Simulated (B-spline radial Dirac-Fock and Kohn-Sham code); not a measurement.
**Magnetic form factor of the 4d shell of Rf⁶⁶⁺**

System: the Rf⁶⁶⁺ ion, configuration [Kr] 4d2 (predicted ground configuration).

Model: Dirac-Fock orbitals of the configuration average with a finite nucleus. Program: an atomic code on a B-spline grid. ⟨j_K⟩ is the integral of the 4d radial density with the spherical Bessel function j_K(4πsr), s = sin θ/λ.

| s (Å⁻¹) | ⟨j0⟩ | ⟨j2⟩ | ⟨j4⟩ |
| --- | --- | --- | --- |
| 0 | 1.0000 | 0.0000 | 0.0000 |
| 0.04 | 0.9991 | 0.0004 | 0.0000 |
| 0.05 | 0.9986 | 0.0006 | 0.0000 |
| 0.06 | 0.9980 | 0.0008 | 0.0000 |
| 0.07 | 0.9973 | 0.0011 | 0.0000 |
| 0.09 | 0.9955 | 0.0018 | 0.0000 |
| 0.11 | 0.9933 | 0.0027 | 0.0000 |
| 0.14 | 0.9891 | 0.0043 | 0.0000 |
| 0.18 | 0.9821 | 0.0071 | 0.0000 |
| 0.23 | 0.9709 | 0.0116 | 0.0000 |
| 0.29 | 0.9541 | 0.0182 | 0.0001 |
| 0.37 | 0.9263 | 0.0291 | 0.0003 |
| 0.46 | 0.8881 | 0.0438 | 0.0007 |
| 0.58 | 0.8273 | 0.0667 | 0.0018 |
| 0.74 | 0.7326 | 0.1008 | 0.0044 |
| 0.93 | 0.6078 | 0.1427 | 0.0101 |
| 1.17 | 0.4464 | 0.1896 | 0.0219 |
| 1.48 | 0.2594 | 0.2281 | 0.0446 |

Radial moments of the shell: ⟨r²⟩ = 0.07553, ⟨r⁴⟩ = 0.008302, ⟨r⁶⟩ = 0.001185 in powers of bohr.

Values without a named source are computed, but for edge energies of neutral atoms, which are taken from tables.
